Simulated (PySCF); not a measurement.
Compound: C6H5Cl.
Numbering: `[Cl:1][C:2]1=[CH:3][C@@H:4]2[CH:5]=[CH:6][C@H:7]12` (hydrogens: H8 on C3; H9 on C4; H10 on C5; H11 on C6; H12 on C7)

The calculation used PySCF 2.14.0, density-fitted response routines, TDDFT PBE0/def2-SVPD, vertical, gas phase, core orbitals frozen in the response. Geometry: GFN2-xTB; no solvent, vibrations or thermal averaging.

Computed states:

```tsv
state	E (eV)	f
S1	5.22	0.0091
S2	5.71	0.022
S3	6.69	0.045
S4	6.84	0.020
S5	6.87	0.011
S6	6.92	0.0033
```

Broadening: Gaussians 0.25 eV wide at half height, area fixed by f = 4.319×10⁻⁹ ∫ε dν̃. The width is an assumption, not a result. The curve ends short of the highest state used, and states not computed would add to its high-energy end.

Question: Give the broadened spectrum and its maxima.

Answer: 
λ (nm), ε (L mol⁻¹ cm⁻¹) and a bar:
```
    196.1         13 
    197.8          2 
    199.5          0 
    201.2          0 
    202.9          2 
    204.6          9 
    206.3         39 #
    208.0        132 ##
    209.7        355 #####
    211.4        767 ##########
    213.1       1344 ##################
    214.8       1930 #########################
    216.5       2295 ##############################
    218.2       2277 ##############################
    219.9       1902 #########################
    221.6       1349 ##################
    223.3        824 ###########
    225.0        451 ######
    226.7        259 ###
    228.4        227 ###
    230.2        327 ####
    231.9        507 #######
    233.6        716 #########
    235.3        891 ############
    237.0        975 #############
    238.7        941 ############
    240.4        806 ###########
    242.1        615 ########
    243.8        420 #####
    245.5        259 ###
    247.2        144 ##
    248.9         73 #
    250.6         33 
    252.3         14 
    254.0          5 
    255.7          2
```

Maxima: 237 nm (5.22 eV), ε about 980, made up of S1 (100%); 217 nm (5.71 eV), ε about 2300, made up of S2 (100%) (ε in L mol⁻¹ cm⁻¹; maxima over ε = 5, shares over 10%). At its high-energy end, 6.32 eV, the curve is still rising (ε about 12, from S3).

Question: What would ε be at 5.71 eV, the highest of these maxima, with half the width (0.125 eV)?

Answer: About 4660 L mol⁻¹ cm⁻¹ against 2340, a factor of about 2.00; a lone state at its own centre would give exactly 2.

Question: On this curve, what absorbance would a 10⁻⁴ mol/L sample give at 248 nm over a 1 cm path?

Answer: 248 nm is 4.999 eV, where ε is about 110 L mol⁻¹ cm⁻¹, so A = ε c l ≈ 0.011 (Beer–Lambert, with the gas-phase spectrum and the assumed width).

Question: Coming from long wavelengths, where does ε first pass 100 L mol⁻¹ cm⁻¹?

Answer: At about 248 nm (5.00 eV), 0.23 eV below S1.

On one thread of an Arm Neoverse V1, no GPU, shared host with 32 logical CPUs at a one-minute load of 13, this took 22 s wall and 0.77 GiB of memory at its peak.
